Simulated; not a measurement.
Pa12+, configuration [Kr] 4d10 4f14 5s2 5p5 5d10 6s2 (not the ground configuration).

All-electron calculation, scalar-relativistic Kohn-Sham, LDA (Slater exchange, Perdew-Wang correlation), spin-polarised, spherical densities, finite nucleus; open shells are filled with parallel spins first (spin-orbit coupling, left out, can overturn this in heavy ions); Fermi nuclear charge, rms radius 5.6995 fm. Program: a radial shooting solver on a logarithmic mesh with Libxc functionals.

Energy parts (eV):
total: -738383.75
kinetic: 863334.52
electron-nucleus: -1850089.42
Hartree: 260395.56
exchange-correlation: -12024.41

Orbitals (lengths in bohr, moments of r in powers of bohr):
| orbital | occ. | eigenvalue (eV) | <r^4> | <r^2> |
|---|---|---|---|---|
| 1s up | 1 | -113000.0 | 2.082e-07 | 0.0002705 |
| 1s down | 1 | -112999.7 | 2.082e-07 | 0.0002704 |
| 2s up | 1 | -21200.42 | 0.00002865 | 0.004045 |
| 2s down | 1 | -21200.25 | 0.00002865 | 0.004045 |
| 2p up | 3 | -17730.68 | 0.00002575 | 0.003592 |
| 2p down | 3 | -17730.46 | 0.00002575 | 0.003592 |
| 3s up | 1 | -5475.240 | 0.001012 | 0.02591 |
| 3s down | 1 | -5475.057 | 0.001012 | 0.02591 |
| 3p up | 3 | -4508.709 | 0.001195 | 0.02764 |
| 3p down | 3 | -4508.512 | 0.001195 | 0.02764 |
| 3d up | 5 | -3651.488 | 0.0009208 | 0.02299 |
| 3d down | 5 | -3651.298 | 0.0009208 | 0.02299 |
| 4s up | 1 | -1524.928 | 0.02057 | 0.1199 |
| 4s down | 1 | -1524.638 | 0.02056 | 0.1199 |
| 4p up | 3 | -1208.508 | 0.02836 | 0.1395 |
| 4p down | 3 | -1208.196 | 0.02834 | 0.1394 |
| 4d up | 5 | -884.1592 | 0.03570 | 0.1523 |
| 4d down | 5 | -883.8138 | 0.03565 | 0.1522 |
| 4f up | 7 | -538.5415 | 0.04155 | 0.1526 |
| 4f down | 7 | -538.1723 | 0.04144 | 0.1524 |
| 5s up | 1 | -478.3064 | 0.3601 | 0.5085 |
| 5s down | 1 | -477.1905 | 0.3604 | 0.5086 |
| 5p up | 3 | -378.7033 | 0.5694 | 0.6357 |
| 5p down | 2 | -377.6025 | 0.5712 | 0.6365 |
| 5d up | 5 | -271.0227 | 1.033 | 0.8435 |
| 5d down | 5 | -270.0614 | 1.040 | 0.8461 |
| 6s up | 1 | -203.6207 | 4.992 | 1.926 |
| 6s down | 1 | -203.3288 | 5.015 | 1.930 |

The highest occupied level is 6s down at -203.33 eV. The electron density at the nucleus is 6.271e+06 e/bohr^3 (large components only).

Cost: the run behind this took 0.38 s on one thread (processor not recorded).
